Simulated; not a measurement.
A set of 12 reactions (stannylene extrusion), with CCSD(T)/CBS values in kJ/mol:

```tsv
reaction	ΔE
`[F][SnH]([F])[F]` → `[F][Sn][F]` + H–F	-9.1
`C[C](C)(C)[Sn]([F])([F])[C](C)(C)C` → `[F][Sn][F]` + `CC(C)(C)C(C)(C)C`	-16.8
`[OH][SnH]([Cl])[Br]` → `[Cl][Sn][Br]` + H₂O	-14.3
`[OH][SnH]([Cl])[Br]` → HBr + `[OH][Sn][Cl]`	69.2
`[OH][SnH]([OH])[Cl]` → HCl + `[OH][Sn][OH]`	50.1
`[SiH3][SnH]([Cl])[Cl]` → `[Cl][Sn][Cl]` + SiH₄	-4.6
`C[O][SnH]([OH])[Br]` → CH₃OH + `[OH][Sn][Br]`	-7.4
`[OH][SnH]([Cl])[Br]` → HCl + `[OH][Sn][Br]`	55.2
`C[O][SnH]([OH])[Br]` → HBr + `C[O][Sn][OH]`	67.2
`C[N](C)[SnH]([OH])[F]` → H–F + `C[N](C)[Sn][OH]`	20.1
`[CH3][Sn]([F])([F])[C]#N` → `[F][Sn][F]` + `CC#N`	-30.5
`C[N](C)[SnH]([OH])[F]` → `CNC` + `[OH][Sn][F]`	-37.7
```

Gas-phase electronic energies from the program, PBE0-D4/def2-TZVP geometries. CCSD(T)/CBS adds triple-zeta CCSD(T) − MP2 to the extrapolated MP2 energy (def2 sets, frozen cores). This one scheme is used for every species. DFT in def2-TZVPP. B3LYP here is the variant with VWN-RPA as its local correlation; programs differ in this. def2 core potentials past Kr. For Br, Sn outer-core shells are correlated without core-valence functions, which leaves a few kJ/mol of doubt a bond. Scalar relativity is left out up to krypton. One conformer a species, not always the lowest.

(1) Give the mean, mean absolute and largest difference (level minus CCSD(T)/CBS, kJ/mol) for: PBE0-D4, B3LYP-D4, ωB97X-V, PBE, r2SCAN, PBE0, B3LYP, HF/def2-TZVPP, MP2/def2-TZVPP, CCSD/def2-TZVPP, HF/def2-QZVPP, MP2/def2-QZVPP, HF/CBS(def2), MP2/CBS(def2). (An estimate is asked.)

The largest T1 diagnostic in the set is 0.018, for `[OH][Sn][F]` (customary mark 0.02).

CCSD(T)/CBS is a level of theory with its own doubt, and the functionals carry their triple-zeta basis error, so these figures describe this set and don't rank the functionals.

## Answers

(1) The program gave:
| level | mean | mean absolute | largest |
| --- | --- | --- | --- |
| PBE0-D4 | -4.1 | 5.3 | -17.6 |
| B3LYP-D4 | -24.9 | 24.9 | -38.2 |
| ωB97X-V | 6.1 | 8.7 | 18.7 |
| PBE | -26.5 | 26.5 | -42.4 |
| r2SCAN | -4.7 | 6.2 | -18.8 |
| PBE0 | -10.5 | 10.5 | -24.9 |
| B3LYP | -36.2 | 36.2 | -51.4 |
| HF/def2-TZVPP | -3.2 | 13.0 | -26.6 |
| MP2/def2-TZVPP | -4.2 | 4.4 | -11.3 |
| CCSD/def2-TZVPP | -2.3 | 2.8 | -7.5 |
| HF/def2-QZVPP | -2.9 | 13.7 | -29.1 |
| MP2/def2-QZVPP | -4.2 | 4.2 | -9.9 |
| HF/CBS(def2) | -2.9 | 13.8 | -29.5 |
| MP2/CBS(def2) | -4.4 | 4.5 | -10.3 |

Wall times of runs on species here (2 to 29 atoms): PBE0-D4/def2-TZVPP single point (26 runs), 0.15 to 11 s each on 2 to 11 threads, plus one NVIDIA H100 GPU for 3 of the runs; wB97X-V/def2-TZVPP single point (26 runs), 0.4 to 15 s each on 2 to 11 threads, plus one NVIDIA H100 GPU for 3 of the runs; PBE0-D4/def2-TZVP relaxation (26 runs), 0.65 to 95 s each on 2 to 11 threads, plus one NVIDIA H100 GPU for 5 of the runs; PBE0-D4/def2-TZVP vibrational analysis (22 runs), 0.8 s to 4.2 min each on 2 to 4 threads, plus one NVIDIA H100 GPU for one of the runs. They ran on various AMD EPYC, Arm Neoverse and Intel Xeon processors (where recorded). Some hosts and some GPUs were shared, so the times are rough. The program was a development build.
